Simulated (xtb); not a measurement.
Relaxation of Cl2Na2 (start arrangement: planar ring, atoms in the order Na-Cl-Na-Cl). Method: GFN2-xTB in xtb.

```bash
xtb start.xyz --gfn 2 --chrg 0 --uhf 0 --ohess vtight --cycles 600 --iterations 500
```

```xyz
4

Na    -0.102972     1.435380    -1.317525
Cl    -1.852743     0.336148     0.511019
Na     0.102972    -1.435380     1.317525
Cl     1.852743    -0.336148    -0.511019
```

Output (shortened; the SCF cycles and orbital energies above the [...] are for the start geometry, gap 2.03 eV, and what follows it is for the final geometry):

```
   -------------------------------------------------
          |                Calculation Setup                |
           -------------------------------------------------

          program call               : xtb start.xyz --gfn 2 --chrg 0 --uhf 0 --ohess vtight --cycles 600 --iterations 500
          coordinate file            : start.xyz


molecular fragmentation (1/2 indicates fragments):
1112
# atoms in fragment 1/2:     3     1
 fragment masses (1/2) :       81.43       35.45
CMA distance (Bohr)    :   5.292
constraining FC (au)   :  0.0500

           -------------------------------------------------
          |                 G F N 2 - x T B                 |
           -------------------------------------------------

        Reference                      10.1021/acs.jctc.8b01176
      * Hamiltonian:
        H0-scaling (s, p, d)           1.850000    2.230000    2.230000
        zeta-weighting                 0.500000
      * Dispersion:
        s8                             2.700000
        a1                             0.520000
        a2                             5.000000
        s9                             5.000000
      * Repulsion:
        kExp                           1.500000    1.000000
        rExp                           1.000000
      * Coulomb:
        alpha                          2.000000
        third order                    shell-resolved
        anisotropic                    true
        a3                             3.000000
        a5                             4.000000
        cn-shift                       1.200000
        cn-exp                         4.000000
        max-rad                        5.000000


          ...................................................
          :                      SETUP                      :
          :.................................................:
          :  # basis functions                  28          :
          :  # atomic orbitals                  26          :
          :  # shells                           10          :
          :  # electrons                        16          :
          :  max. iterations                   500          :
          :  Hamiltonian                  GFN2-xTB          :
          :  restarted?                      false          :
          :  GBSA solvation                  false          :
          :  PC potential                    false          :
          :  electronic temp.          300.0000000     K    :
          :  accuracy                    1.0000000          :
          :  -> integral cutoff          0.2500000E+02      :
          :  -> integral neglect         0.1000000E-07      :
          :  -> SCF convergence          0.1000000E-05 Eh   :
          :  -> wf. convergence          0.1000000E-03 e    :
          :  Broyden damping             0.4000000          :
          :  net charge                          0          :
          :  unpaired electrons                  0          :
          ...................................................

 iter      E             dE          RMSdq      gap      omega  full diag
   1     -9.6705452 -0.967055E+01  0.115E+01    4.38       0.0  T
   2     -9.6845064 -0.139612E-01  0.790E+00    2.81       1.0  T
   3     -9.6482218  0.362846E-01  0.492E+00    1.03       1.0  T
   4     -9.6843129 -0.360911E-01  0.207E+00    2.83       1.0  T
   5     -9.6889090 -0.459603E-02  0.533E-01    2.16       1.0  T
   6     -9.6889079  0.107721E-05  0.471E-01    2.16       1.0  T
   7     -9.6891110 -0.203118E-03  0.630E-02    2.04       1.0  T
   8     -9.6891130 -0.200430E-05  0.436E-02    2.04       1.1  T
   9     -9.6891148 -0.180331E-05  0.120E-02    2.03       4.2  T
  10     -9.6891149 -0.121105E-06  0.620E-03    2.02       8.1  T
  11     -9.6891149  0.286598E-07  0.751E-03    2.02       6.7  T
  12     -9.6891150 -0.632055E-07  0.163E-04    2.03     307.1  T
  13     -9.6891150 -0.782485E-11  0.194E-04    2.03     258.0  T

   *** convergence criteria satisfied after 13 iterations ***

         #    Occupation            Energy/Eh            Energy/eV
      -------------------------------------------------------------
         1        2.0000           -0.9942585             -27.0552
         2        2.0000           -0.9923057             -27.0020
         3        2.0000           -0.3967708             -10.7967
         4        2.0000           -0.3927406             -10.6870
         5        2.0000           -0.3909196             -10.6375
         6        2.0000           -0.3872828             -10.5385
         7        2.0000           -0.3820387             -10.3958
         8        2.0000           -0.3814352             -10.3794 (HOMO)
         9                         -0.3070052              -8.3540 (LUMO)
        10                         -0.2643918              -7.1945
        11                         -0.1294061              -3.5213
[...]
        16                          0.0906280               2.4661
        17                          0.0907773               2.4702
        18                          0.0918440               2.4992
        19                          0.0919785               2.5029
       ...                                ...                  ...
        26                          2.1373744              58.1609
Molecule has the following symmetry elements: (i) 3*(C2) 3*(sigma)
It seems to be the D2h point group
      -------------------------------------------------------------
                  HL-Gap            0.0862039 Eh            2.3457 eV
             Fermi-level           -0.3451781 Eh           -9.3928 eV

     #   Z          covCN         q      C6AA      α(0)
     1  11 Na       2.172     0.726    67.866    26.660
     2  17 Cl       1.372    -0.726   124.359    17.061
     3  11 Na       2.172     0.726    67.866    26.660
     4  17 Cl       1.372    -0.726   124.359    17.061

 Mol. C6AA /au·bohr⁶  :       1256.167650
 Mol. C8AA /au·bohr⁸  :      91980.845563
 Mol. α(0) /au        :         87.441722


Wiberg/Mayer (AO) data.
largest (>0.10) Wiberg bond orders for each atom

 ---------------------------------------------------------------------------
     #   Z sym  total        # sym  WBO       # sym  WBO       # sym  WBO
 ---------------------------------------------------------------------------
     1  11 Na   0.526 --     4 Cl   0.257     2 Cl   0.257
     2  17 Cl   0.525 --     3 Na   0.257     1 Na   0.257
     3  11 Na   0.526 --     2 Cl   0.257     4 Cl   0.257
     4  17 Cl   0.525 --     1 Na   0.257     3 Na   0.257
 ---------------------------------------------------------------------------


molecular dipole:
                 x           y           z       tot (Debye)
 q only:       -0.000       0.000       0.000
   full:       -0.000       0.000       0.000       0.000
molecular quadrupole (traceless):
                xx          xy          yy          xz          yz          zz
 q only:      -20.184       2.774      11.492       6.362     -12.266       8.692
  q+dip:      -20.481       2.912      11.638       6.535     -12.103       8.843
   full:      -22.143       2.970      12.625       6.920     -13.711       9.518

           -------------------------------------------------
          |                Geometry Summary                 |
           -------------------------------------------------

      molecular mass/u    :      116.8854137
   center of mass at/Å    :        0.0000000      -0.0000000      -0.0000000
  moments of inertia/u·Å² :        0.1340493E+03   0.2036947E+03   0.3377439E+03
rotational constants/cm⁻¹ :        0.1257570E+00   0.8275932E-01   0.4991247E-01

 * 4 selected distances

     #   Z          #   Z                                           value/Å
     1  11 Na       2  17 Cl                                      2.4058735
     2  17 Cl       3  11 Na                                      2.4058450 (min)
     1  11 Na       4  17 Cl                                      2.4058450
     3  11 Na       4  17 Cl                                      2.4058735 (max)

 * 1 distinct bonds (by element types)

   Z      Z             #   av. dist./Å        max./Å        min./Å
  11 Na  17 Cl          4     2.4058592     2.4058735     2.4058450

           -------------------------------------------------
          |               Frequency Printout                |
           -------------------------------------------------
 projected vibrational frequencies (cm⁻¹)
eigval :       -0.00    -0.00    -0.00    -0.00     0.00     0.00
eigval :       80.32   115.39   184.85   204.72   208.68   218.74
 reduced masses (amu)
   1: 30.90   2: 31.98   3: 29.23   4: 30.50   5: 26.87   6: 31.12   7: 27.89   8: 29.57
   9: 27.94  10: 27.89  11: 27.89  12: 28.87
 IR intensities (km·mol⁻¹)
   1:  0.00   2:  0.00   3:  0.00   4:  0.00   5:  0.00   6:  0.00   7: 66.39   8:  0.00
   9:  0.00  10: 55.36  11: 64.27  12:  0.00
 Raman intensities (Ä⁴*amu⁻¹)
   1:  0.00   2:  0.00   3:  0.00   4:  0.00   5:  0.00   6:  0.00   7:  0.00   8:  0.00
   9:  0.00  10:  0.00  11:  0.00  12:  0.00
 output can be read by thermo (or use thermo option).
 writing <g98.out> molden fake output.
 recommended (thermochemical) frequency scaling factor: 1.0
           -------------------------------------------------
          |             Thermodynamic Functions             |
           -------------------------------------------------

d2h symmetry found (for desy threshold:  0.10E+00) used in thermo

          ...................................................
          :                      SETUP                      :
          :.................................................:
          :  # frequencies                           6      :
          :  # imaginary freq.                       0      :
          :  linear?                             false      :
          :  only rotor calc.                    false      :
          :  symmetry                              d2h      :
          :  rotational number                       4      :
          :  scaling factor                  1.0000000      :
          :  rotor cutoff                   50.0000000 cm⁻¹ :
          :  imag. cutoff                  -20.0000000 cm⁻¹ :
          :.................................................:

    mode    ω/cm⁻¹     T·S(HO)/kcal·mol⁻¹    T·S(FR)/kcal·mol⁻¹   T·S(vib)
   ------------------------------------------------------------------------
       1     80.32    -1.15771 ( 86.94%)    -0.91585 ( 13.06%)    -1.12614
       2    115.39    -0.94699 ( 96.59%)    -0.80862 (  3.41%)    -0.94228
       3    184.85    -0.67944 ( 99.47%)    -0.66908 (  0.53%)    -0.67938
       4    204.72    -0.62320 ( 99.65%)    -0.63885 (  0.35%)    -0.62326
       5    208.68    -0.61274 ( 99.67%)    -0.63317 (  0.33%)    -0.61281
       6    218.74    -0.58722 ( 99.73%)    -0.61924 (  0.27%)    -0.58730
   ------------------------------------------------------------------------

   temp. (K)  partition function   enthalpy   heat capacity  entropy
                                   cal/mol     cal/K/mol   cal/K/mol   J/K/mol
 298.15  VIB   47.5                 2319.334     11.062     15.332
         ROT  0.580E+05              888.752      2.981     24.777
         INT  0.276E+07             3208.086     14.043     40.110
         TR   0.122E+28             1481.254      4.968     40.165
         TOT                        4689.3399    19.0110    80.2745   335.8684

       T/K    H(0)-H(T)+PV         H(T)/Eh          T*S/Eh         G(T)/Eh
   ------------------------------------------------------------------------
    298.15    0.747294E-02    0.978004E-02    0.381410E-01   -0.283610E-01
   ------------------------------------------------------------------------

         :::::::::::::::::::::::::::::::::::::::::::::::::::::
         ::                  THERMODYNAMIC                  ::
         :::::::::::::::::::::::::::::::::::::::::::::::::::::
         :: total free energy          -9.730794141577 Eh   ::
         ::.................................................::
         :: total energy               -9.702433191505 Eh   ::
         :: zero point energy           0.002307104213 Eh   ::
         :: G(RRHO) w/o ZPVE           -0.030668054286 Eh   ::
         :: G(RRHO) contrib.           -0.028360950073 Eh   ::
         :::::::::::::::::::::::::::::::::::::::::::::::::::::

optimized geometry written to: xtbopt.xyz


           -------------------------------------------------
          | TOTAL ENERGY               -9.702433191505 Eh   |
          | TOTAL ENTHALPY             -9.692653148556 Eh   |
          | TOTAL FREE ENERGY          -9.730794141577 Eh   |
          | GRADIENT NORM               0.000876241703 Eh/α |
          | HOMO-LUMO GAP               2.345727770771 eV   |
           -------------------------------------------------
```

xtb reports convergence, but the final gradient norm is 0.00088 Eh/bohr, too large for a stationary point.
